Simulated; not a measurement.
Stepwise reaction of `[SiH3][O][Zn][O][SiH3]` with methanol, as a gas-phase model of exchange steps in deposition or etching. ΔE in kJ/mol.

Calculated with an electronic-structure code (gas phase, PBE0-D4/def2-TZVP geometries, no zero-point term in ΔE). CCSD(T)/CBS is the MP2 limit (def2-TZVPP, def2-QZVPP) plus CCSD(T) − MP2 in def2-TZVPP, frozen cores. This one scheme is used for every species. DFT in def2-TZVPP. B3LYP here is the variant with VWN-RPA as its local correlation; programs differ in this. Scalar relativity is left out up to krypton. One conformer a species, not always the lowest.

```tsv
step	reaction	PBE-D4	B3LYP-D4	ωB97M-V	CCSD(T)/CBS
2	`C[O][Zn][O][SiH3]` + CH₃OH → `C[O][Zn][O]C` + `O[SiH3]`	24.1	29.2	30.8	33.5
```

Q: Give the row of step 1, `[SiH3][O][Zn][O][SiH3]` + CH₃OH → `C[O][Zn][O][SiH3]` + `O[SiH3]`. (Estimate.)

A: The calculation gave: 
```tsv
step	reaction	PBE-D4	B3LYP-D4	ωB97M-V	CCSD(T)/CBS
1	`[SiH3][O][Zn][O][SiH3]` + CH₃OH → `C[O][Zn][O][SiH3]` + `O[SiH3]`	23.2	28.2	29.8	32.6
```

Q: By hand: ΔE of the 2 steps together at CCSD(T)/CBS.

A: (32.6) + (33.5) = 66.1 kJ/mol, or 33.0 kJ/mol a step.

In ΔE the steps differ by no more than 0.9 kJ/mol. All are uphill at CCSD(T)/CBS. PBE-D4 differs from CCSD(T)/CBS by -9.4 to -9.4 kJ/mol a step. Isolated molecules leave out the surface, adducts and barriers. Largest T1 diagnostic: 0.017.

Wall-clock times of runs on species here (6 to 11 atoms): PBE0-D4/def2-TZVPP single point (5 runs), 1 to 4.8 s each on 2 to 4 threads, plus one NVIDIA H100 GPU for 2 of the runs; CCSD(T)/def2-QZVPP single point, 87 s on 2 threads. They ran on AMD EPYC 7R13 or Arm Neoverse V2 (where recorded). Some hosts and some GPUs were shared, so the times are rough. The program was a development build.
